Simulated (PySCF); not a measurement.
Spectra and structures to be paired. Computed with TDDFT wB97X-D/def2-SVPD, vertical, gas phase, core orbitals frozen in the response in PySCF 2.14.0, density-fitted response routines. Geometries: GFN2-xTB; one conformer of each isolated species. Triplets are in the Tamm–Dancoff approximation.

A. `C=C1CO[Si@@]1(C)Cl`
B. `CC1=CSC=C1C`
C. `C1CCSC1`
D. `C#C[C@@H]([SiH3])C(=C=O)C=O`

Lowest singlet levels (six at most, fewer where fewer were computed) with oscillator strengths:

1. 6.16 eV (f 0.004); 6.70 eV (f 0.175); 7.16 eV (f 0.013); 7.27 eV (f 0.276); 7.41 eV (f 0.013); 7.53 eV (f 0.039); T1 4.25 eV
2. 5.25 eV (f 0.000); 6.18 eV (f 0.035); 6.46 eV (f 0.004); 6.73 eV (f 0.035); 7.29 eV (f 0.001); 7.83 eV (f 0.001); T1 4.85 eV
3. 5.84 eV (f 0.129); 5.88 eV (f 0.069); 6.21 eV (f 0.000); 6.32 eV (f 0.004); 6.66 eV (f 0.000); 6.85 eV (f 0.013); T1 3.95 eV
4. 3.64 eV (f 0.001); 4.52 eV (f 0.001); 5.16 eV (f 0.027); 5.70 eV (f 0.008); 5.89 eV (f 0.101); 6.22 eV (f 0.030); T1 3.36 eV

Question: Which spectrum belongs to which structure?

Answer: 1 = A, 2 = C, 3 = B, 4 = D.
- A: S1 at 6.16 eV, HOMO-1→LUMO (80%), HOMO→LUMO (9%); Löwdin shares by element: HOMO carbon 62% or more, oxygen 12% (atoms not listed hold the other 27%); LUMO carbon 68% or more, silicon 8% (atoms not listed hold the other 24%); HOMO -9.65 and LUMO 1.12 eV.
- B: S1 at 5.84 eV, HOMO-1→LUMO (88%), HOMO→LUMO+6 (10%); Löwdin shares by element: HOMO carbon 82% or more (atoms not listed hold the other 18%); LUMO carbon 54% or more, sulfur 21% (atoms not listed hold the other 25%); HOMO -8.42 and LUMO 1.59 eV; point group C2v, 2 of its 6 listed states under f = 0.0005.
- C: S1 at 5.25 eV, HOMO→LUMO (81%), HOMO→LUMO+6 (13%); Löwdin shares by element: HOMO sulfur 70%, carbon 20% or more; LUMO sulfur 70%, carbon 12% or more (atoms not listed hold the other 18%); HOMO -8.00 and LUMO 2.24 eV; point group C2, 1 of its 6 listed states under f = 0.0005.
- D: S1 at 3.64 eV, HOMO→LUMO (85%), HOMO-2→LUMO (11%); Löwdin shares by element: HOMO carbon 46% or more, oxygen 13% or more (atoms not listed hold the other 42%); LUMO carbon 56% or more, oxygen 32% or more; HOMO -9.14 and LUMO -0.14 eV.

Run times: 4 timed runs behind this (TDDFT wB97X-D/def2-SVPD; inputs of 13 to 15 atoms) took 21 to 73 s of wall time each, on one thread of various Arm Neoverse and Intel Xeon processors (where recorded). Some hosts were shared with other jobs, which can slow a run.
